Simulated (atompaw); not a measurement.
# Logarithmic derivatives: B (Z = 5), PAW (atompaw)

B, PAW, made with atompaw 4.2.0.5 (PBE, scalar-relativistic). Core [He], reference 2s2 2p0 (charge +1). Waves: 2s (bound): rc 3.00 bohr; 2s channel at 0.1 Ry: rc 3.00 bohr; 2p (bound, empty): rc 3.00 bohr; 2p channel at 0.4 Ry: rc 3.00 bohr. Local part: bessel scheme, radius 2.55 bohr. Core correction: smooth core density matched at 2.95 bohr. Augmentation charge: sinc compensation charge, radius 2.55 bohr; PAW radius 3.00 bohr; waves and projectors: custom rrkj vanderbiltortho.

The phase is arctan(r·u′/u) with u = r·R(r), unwrapped; energies in Ry, scanned from -3 to 5 Ry. A pole is an energy at which the radial function vanishes at the test radius. The pseudo phase is shifted by a multiple of π to meet the all-electron one at the reference energy, and phase errors are pseudo minus all-electron; the curves can meet again beyond the range given. Levels narrower than the energy grid can be missing from the lists of poles.

Question: For each channel, where are the poles, and over which energies does the pseudopotential scatter like the atom?

Answer:

```
channel  radius (bohr)  reference energy (Ry)  poles, all-electron  poles, pseudo  unbroken range about the reference energy with phases within 0.05 rad  phase error 1 Ry above the reference energy (rad)
      s           3.02                  -1.43          -1.20, 2.98    -1.20, 2.58                                                              below 2.7                                             -0.001
      p           3.02                  -0.98          -0.73, 2.76    -0.72, 3.37                                                              below 2.8                                             +0.002
```

Phases in the p channel:

```csv
E (Ry),all-electron,pseudo
-3.00,1.346,1.350
-2.76,1.331,1.336
-2.52,1.313,1.318
-2.28,1.290,1.295
-2.04,1.257,1.263
-1.80,1.208,1.214
-1.56,1.117,1.124
-1.32,0.877,0.886
-1.08,-0.412,-0.408
-0.84,-1.444,-1.442
-0.60,-1.659,-1.657
-0.36,-1.769,-1.766
-0.12,-1.863,-1.861
0.12,-1.977,-1.976
0.36,-2.157,-2.157
0.60,-2.514,-2.511
0.84,-3.241,-3.211
1.08,-3.942,-3.896
1.32,-4.276,-4.234
1.56,-4.440,-4.401
1.80,-4.535,-4.496
2.04,-4.598,-4.558
2.28,-4.644,-4.603
2.52,-4.681,-4.636
2.76,-4.712,-4.662
3.00,-4.740,-4.684
3.24,-4.767,-4.703
3.48,-4.795,-4.720
3.72,-4.825,-4.736
3.96,-4.860,-4.750
4.20,-4.905,-4.764
4.44,-4.966,-4.778
4.68,-5.062,-4.792
4.92,-5.239,-4.806
```

The atompaw run behind this took 0.31 s on one thread (processor not recorded).
